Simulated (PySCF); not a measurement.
PySCF was given this input:
```python
from pyscf import gto, scf, dft

mol = gto.M(
    atom='''
Se    0.09038564    0.10880543    0.81783642
Cl    0.97674330    1.18139250   -0.74251873
Cl   -1.15751457   -1.39900335   -0.89315413
''',
    basis='6-31g**',
    spin=2,
    verbose=4,
)

mf = dft.UKS(mol)
mf.xc = 'pbe0'
mf.kernel()
```

Problem. What dipole moment does PBE0/6-31G** (PySCF) give?

Solution. 3.47 D

Problem. Give the HOMO energy at the level PBE0/6-31G**.

Solution. -6.87 eV

These values belong to triplet SeCl₂ (`spin=2`), an excited state: the ground state is a closed-shell singlet. The geometry is from GFN2-xTB, with two unequal Se–Cl distances, and the SCF solution isn't shown to be the lowest triplet.
